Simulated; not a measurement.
Reading a saddle point

A first-order saddle point of BH2Cl3, closed shell, PBE0-D4/def2-TZVP, with one imaginary mode of 890i cm⁻¹:

```
atom    x (Å)    y (Å)    z (Å)
  B1  -0.2627   0.2361  -0.0952
 Cl2   1.7467  -0.3705  -0.1976
 Cl3  -1.0199   0.0348  -1.6699
 Cl4  -0.3776   1.7452   0.8010
  H5   0.4804  -0.8890   0.4905
  H6  -0.5669  -0.7567   0.6712
```

Computed with an electronic-structure code (basis: def2-TZVPP and def2-QZVPP); correlated methods freeze the cores. Extrapolation: Hartree–Fock as exp(−7.88 √X), correlation as X^−2.97.

(1) Which contacts change along the imaginary mode, and what lies on either side? (A judgement: the text doesn't fix the answer.)

(2) Which side is lower, and how far does the saddle lie above each? (Judge from chemistry; the value comes from the calculation.)

The T1 diagnostic stays at or below 0.012. The start structure is not quite a true minimum (one mode of 42i cm⁻¹). The end structure is not quite a true minimum (one mode of 60i cm⁻¹).

Answers

(1) Computed: The step is BCl₃ ([Cl][B]([Cl])[Cl]) + H₂ → BHCl₂ ([Cl][BH][Cl]) + HCl, with the molecules in contact on both sides. Shortening one way: B1–H6, Cl2–H5; lengthening the same way: B1–Cl2, H5–H6.
```
  pair  one side (Å)  saddle (Å)  other side (Å)
 B1–H6          3.26        1.29            1.19
Cl2–H5          3.46        1.53            1.28
B1–Cl2          1.74        2.10            3.36
 H5–H6          0.75        1.07            3.28
```

(2) By the calculation: The side with B1–Cl2, H5–H6 short is lower by 49.0 kJ/mol; the saddle lies 163.6 kJ/mol above it and 114.6 kJ/mol above the other (CCSD(T) at an estimated basis limit (MP2 extrapolated from triple and quadruple zeta, plus CCSD(T) − MP2 in triple zeta); electronic energies).

Labels in which every atom is bracketed show which atoms are joined, not bond orders.

For scale, one of the runs: CCSD(T)/def2-TZVPP, 185 basis functions, launched by `dft run in.yaml --threads 2 --pin off --events-out ev --progress --plain --max-ram 4352MiB`. Time: 84 s of wall clock on 2 CPU threads of an Arm Neoverse N1; the host was shared. Peak host memory: 1.7 GiB.
